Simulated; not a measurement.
Si0.5+, configuration [Ne] 3s2 3p(up 1, down 0.5) (fractional occupations, a model configuration). Method: scalar-relativistic Kohn-Sham, LDA (Slater exchange, Perdew-Wang correlation), spin-polarised, spherical densities, point nucleus; computed with a radial shooting solver on a logarithmic mesh with Libxc functionals.

X-ray form factor f0, the Fourier transform of the density (f0(0) = 13.5):

| sin(theta)/lambda (1/angstrom) | f0 (electrons) |
|---|---|
| 0.05 | 13.059 |
| 0.1 | 11.991 |
| 0.15 | 10.775 |
| 0.2 | 9.718 |
| 0.25 | 8.890 |
| 0.3 | 8.236 |
| 0.4 | 7.174 |
| 0.5 | 6.205 |
| 0.6 | 5.284 |
| 0.8 | 3.742 |
| 1 | 2.706 |
| 1.25 | 1.974 |
| 1.5 | 1.603 |
| 2 | 1.262 |

The run behind this took 0.09 s of wall time on one thread (processor not recorded).
